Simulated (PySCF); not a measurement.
**[C5H5O2]-: core ionisation energies**

C₅H₅O₂ (charge -1).
Z-matrix (Å and degrees, GFN2-xTB geometry), rows numbered from 1:
```
O 
C   1  1.2382
O   2  1.2402  1  128.85
C   2  1.5730  1  118.38  3  -179.50
C   4  1.5029  2  126.44  1    14.24
C   5  1.4973  4   97.28  2   -62.09
C   5  1.4833  4   60.50  2  -111.75
H   4  1.0943  2  109.62  1   159.63
H   5  1.0745  4  131.76  7  -122.28
H   6  1.0809  5  117.85  7   108.36
H   6  1.0899  5  117.61  7  -107.23
H   7  1.0747  4  131.83  5   122.79
```

Method used: delta-SCF UKS SCAN, pcX-2 on the ionised atom, pcseg-1 elsewhere, spin-free X2C (PySCF 2.14.0). These are vertical core ionisation energies against the vacuum level, from separate self-consistent calculations with and without the core hole.

List the computed XPS lines with their assignment.

| atom(s) | bonded to | level | binding energy (eV) | above the level's lowest (eV) | count |
| --- | --- | --- | --- | --- | --- |
| O1 | C (double bond) | O 1s | 530.54 | +0.03 | 1 |
| O3 | C | O 1s | 530.51 | 0.00 | 1 |
| C2 | O (double bond), O and C | C 1s | 287.63 | +1.64 | 1 |
| C6 | 2 C and 2 H | C 1s | 286.49 | +0.50 | 1 |
| C5/C7 | 3 C and H | C 1s | 286.40 | +0.41 | 2 |
| C4 | 3 C and H | C 1s | 285.99 | 0.00 | 1 |

The listed C 1s values span 1.64 eV, from C4 (bonded to 3 C and H) to C2 (bonded to O (double bond), O and C).

The 2 O 1s values lie within 0.03 eV of each other; Gaussian lines of 0.5 eV full width would blend them into one maximum.

Give the binding energy of C 1s of C6 in hartree and in kJ/mol.

286.49 eV = 10.5283 Eh = 27642 kJ/mol.

One atom of each set of topologically equivalent atoms was ionised and stands for the set; in this conformer not all members are related by symmetry, and their own values weren't computed. The species carries charge -1, so core ionisation leaves a neutral species. The basis sets have no added diffuse functions. Geometry: GFN2-xTB, one conformer, isolated ion.

Time and hardware: the PySCF run behind this (12 atoms in its input) needed 74 s of wall time on one thread of AMD EPYC 7R43, with a peak memory of 0.46 GiB. The host was shared with other jobs, which can slow a run.
